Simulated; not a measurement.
Effect of the nuclear size on neutral einsteinium, [Rn] 5f11 7s2. Calculated with a radial shooting solver on a logarithmic mesh with Libxc functionals: Dirac Kohn-Sham, relativistic LDA (MacDonald-Vosko exchange, VWN5 correlation), spin-unpolarised, spherical densities, finite nucleus; open shells fill j = l - 1/2 first; Fermi nuclear charge, rms radius 5.85 fm. The rms radius is varied about that value; shifts are against it.

rms radius (fm)  total energy shift (eV)  density at nucleus (e/bohr^3)  1s1/2 shift (meV)  2s1/2 shift (meV)  6s1/2 shift (meV)  6p1/2 shift (meV)  7s1/2 shift (meV)  5f7/2 shift (meV)  7p1/2 (empty) shift (meV)
4.7506                              -247                      1.264e+07             -92700             -16900              -56.4              0.105              -2.51               8.09                       1.66
5.2655                              -133                      1.179e+07             -50100              -9120              -30.5              0.051              -1.35               4.37                      0.898
5.8505                                 0                      1.099e+07              0.000              0.000              0.000              0.000              0.000              0.000                      0.000
6.026                               40.9                      1.077e+07              15400               2800               9.34             -0.013              0.415              -1.34                     -0.275
7.0616                               290                      9.673e+06             109000              19800               66.2             -0.063               2.94              -9.51                      -1.95

Slopes of the eigenvalues against <r^2> in GHz/fm^2, as finite differences over the two radii next to the reference (eigenvalue slopes, not the field-shift constants of lines): 1s1/2 1840000, 2s1/2 336000, 6s1/2 1120, 6p1/2 -1.79, 7s1/2 49.8, 5f7/2 -161, 7p1/2 (empty) -33.0.

Timing: 5 timed runs behind this took 0.17 s of wall time each, on one thread (processor not recorded).
